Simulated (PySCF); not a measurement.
C2H3AlF3N, neutral, multiplicity 1. Atoms are numbered in the order given.

```xyz
10

Al     0.0000     0.0000    -1.0791
F     -0.4788     1.5645    -1.3845
F     -1.1155    -1.1969    -1.3845
F      1.5943    -0.3676    -1.3845
C      0.0000     0.0000     3.5054
C      0.0000     0.0000     2.0619
N      0.0000     0.0000     0.9124
H     -0.6472    -0.8090     3.8735
H     -0.3770     0.9650     3.8735
H      1.0242    -0.1560     3.8735
```

Coordinates come from a PBE0-D3(BJ)/def2-SVP optimisation. The structure was generated by enumeration; whether it is a known compound was not checked.

The numbers are results of B3LYP/def2-TZVP in PySCF, not measurements.

Atomic charges (e):

| atom | meta-Löwdin | Mulliken |
|---|---|---|
| Al1 | ? | 0.75 |
| F2 | -0.56 | -0.38 |
| F3 | -0.56 | -0.38 |
| F4 | -0.56 | -0.38 |
| C5 | -0.35 | -0.27 |
| C6 | ? | 0.04 |
| N7 | -0.13 | 0.08 |
| H8 | ? | 0.18 |
| H9 | ? | 0.18 |
| H10 | ? | 0.18 |

**Question.** Some entries are withheld; supply them. (An estimate is asked for; the answer gives what the named calculation found.)

**Answer.** 
- Al1, meta-Löwdin: 1.38
- C6, meta-Löwdin: 0.26
- H8, meta-Löwdin: 0.18
- H9, meta-Löwdin: 0.18
- H10, meta-Löwdin: 0.18
